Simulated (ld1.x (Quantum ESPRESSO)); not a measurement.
boron (B): TM pseudisation with PBE, scalar-relativistic reference atom.

ld1.x (Quantum ESPRESSO) 7.5 was run on this input:

```
&input
   title='B', zed=5., rel=1, dft='PBE', iswitch=3,
   config='[He] 2s2 2p0',
   nld=2, rlderiv=2.65, eminld=-3.0, emaxld=5.0, deld=0.02
 /
 &inputp
   pseudotype=2, tm=.true., lloc=0,
   nlcc=.false.,
   file_pseudopw='B.UPF', file_wfcaegen='ae.wfc', file_wfcncgen='nc.wfc', file_beta='beta', file_chi='chi'
 /
2
2P  2  1   0.00   0.00  2.45  2.45  0.0
2S  1  0   2.00   0.00  1.45  1.45  0.0
 &test
   configts(1)='2s2 2p0'
 /
```

Command:

```bash
ld1.x < B.in > B.out
```

Output (shortened: banner, matrices, multipoles, cross overlaps and the repeated all-electron block are left out):

```
Program LD1 v.7.5
     --------------------------- All-electron run ----------------------------

     B
     scalar relativistic calculation

     atomic number is  5.00
     dft =PBE   lsd =0 sic =0 latt =0  beta=0.20 tr2=1.0E-14
     Exchange-correlation= PBE
                           (   1   4   3   4   0   0   0)
     mesh =1059 r(mesh) = 101.04461 a.u. xmin = -7.00 dx = 0.01250
     1 Ry =  13.60569312 eV, c = 137.03599908

     n l     nl                  e(Ry)          e(Ha)          e(eV)
     1 0     1S 1( 2.00)       -14.2313        -7.1156      -193.6261
     2 0     2S 1( 2.00)        -1.4340        -0.7170       -19.5110
     2 1     2P 1( 0.00)        -0.9823        -0.4911       -13.3645

     final scf error:  8.3E-15 reached in  24 iterations

     Etot =     -48.602552 Ry,     -24.301276 Ha,    -661.271412 eV

     Ekin =      48.471480 Ry,      24.235740 Ha,     659.488082 eV
     Encl =    -109.225749 Ry,     -54.612874 Ha,   -1486.092018 eV
     Eh   =      19.239312 Ry,       9.619656 Ha,     261.764175 eV
     Exc  =      -7.087596 Ry,      -3.543798 Ha,     -96.431650 eV

     normalization and overlap integrals

     s(1S/1S) =  1.000000  <r> =   0.3291  <r2> =    0.1471  r(max) =   0.2103
     s(2S/2S) =  1.000000  <r> =   1.7793  <r2> =    3.7514  r(max) =   1.4413
     s(2P/2P) =  1.000000  <r> =   1.8405  <r2> =    4.1964  r(max) =   1.4057

     ------------------------ End of All-electron run ------------------------

     --------------------- Generating NC pseudopotential ---------------------

      Generating local pot.: lloc=0, matching radius rcloc =   1.4500

      Wfc   2P  rcut= 2.436  Using Troullier-Martins method

     ------------------- End of pseudopotential generation -------------------

     Computing logarithmic derivative in   2.64278
     Computing logarithmic derivative in   2.64278
     Computing the partial wave expansion
       no projector for channel:   0
     R is outside the sphere for l=    1 j= 0.00

     ---------------------- Testing the pseudopotential ----------------------

     B
     scalar relativistic calculation

     atomic number is  5.00   valence charge is  3.00
     dft =PBE   lsd =0 sic =0 latt =0  beta=0.20 tr2=1.0E-14
     mesh =1059 r(mesh) = 101.04461 xmin = -7.00 dx = 0.01250

     n l     nl             e AE (Ry)        e PS (Ry)    De AE-PS (Ry)
     1 0     2S   1( 2.00)       -1.43403       -1.43404        0.00001
     2 1     2P   1( 0.00)       -0.98227       -0.98227        0.00000

     eps = 8.1E-16  iter =  9

     Etot =     -48.602552 Ry,     -24.301276 Ha,    -661.271412 eV
     Etotps =    -4.585289 Ry,      -2.292645 Ha,     -62.386038 eV

     Ekin =       1.353047 Ry,       0.676523 Ha,      18.409138 eV
     Encl =      -6.881264 Ry,      -3.440632 Ha,     -93.624370 eV
     Ehrt =       2.028675 Ry,       1.014338 Ha,      27.601533 eV
     Ecxc =      -1.085747 Ry,      -0.542873 Ha,     -14.772340 eV

     ---------------------- End of pseudopotential test ----------------------
```

Generation and configuration tests took about 1.1 s on one core of a shared server CPU.
